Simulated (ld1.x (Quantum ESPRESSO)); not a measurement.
Pseudopotential generation for plutonium (Pu): TM, LDA (PZ), scalar-relativistic.

ld1.x (Quantum ESPRESSO) 7.5 input, shortened:

```
&input
   title='Pu', zed=94., rel=1, dft='PZ', iswitch=3,
   config='[Rn] 5f6 6d0 7s2 7p0'
 /
 &inputp
   pseudotype=2, tm=.true., lloc=1,
   nlcc=.true., new_core_ps=.true.
 /
4
6S  1  0   2.00   0.00  2.15  2.15  0.0
6D  3  2   0.00   0.00  3.15  3.15  0.0
5F  4  3   6.00   0.00  1.75  1.75  0.0
6P  2  1   6.00   0.00  2.35  2.35  0.0
 &test
   configts(1)='5f6 6s2 6p6 6d0 7s2 7p0'
 /
```

Occupied shells without a wave of their own: 7s. They enter only through the test configuration that unscreens the potential, and ld1.x also counts them in the model core charge.

All-electron outer shells of the reference configuration (LDA (PZ), scalar-relativistic, ld1.x):

```json
{"shell": "5p", "level (eV)": "-222.98", "outermost node (bohr)": "0.39", "outermost maximum (bohr)": "0.67"}
{"shell": "5d", "level (eV)": "-106.01", "outermost node (bohr)": "0.41", "outermost maximum (bohr)": "0.76"}
{"shell": "6s", "level (eV)": "-49.25", "outermost node (bohr)": "0.75", "outermost maximum (bohr)": "1.29"}
{"shell": "6p", "level (eV)": "-22.54", "outermost node (bohr)": "0.85", "outermost maximum (bohr)": "1.56"}
{"shell": "7s", "level (eV)": "-4.04", "outermost node (bohr)": "1.69", "outermost maximum (bohr)": "3.43"}
{"shell": "5f", "level (eV)": "-2.13", "outermost node (bohr)": "0.42", "outermost maximum (bohr)": "0.99"}
{"shell": "6d", "level (eV)": "-1.49", "outermost node (bohr)": "1.03", "outermost maximum (bohr)": "2.48"}
{"shell": "7p", "level (eV)": "-1.03", "outermost node (bohr)": "2.18", "outermost maximum (bohr)": "5.11"}
```

Q: Does this generation succeed?

A: No. ld1.x (Quantum ESPRESSO) 7.5 stopped with "run_pseudo: Errors in PS-KS equation": the pseudo-atom solver did not find the valence states with the expected number of nodes, which is the usual sign of a ghost state. Before that it printed "Warning: n=4, l=3 expected 0 nodes, found 1".

Cost: the calculation behind this lasted 0.7 s of wall time on one thread (processor not recorded).
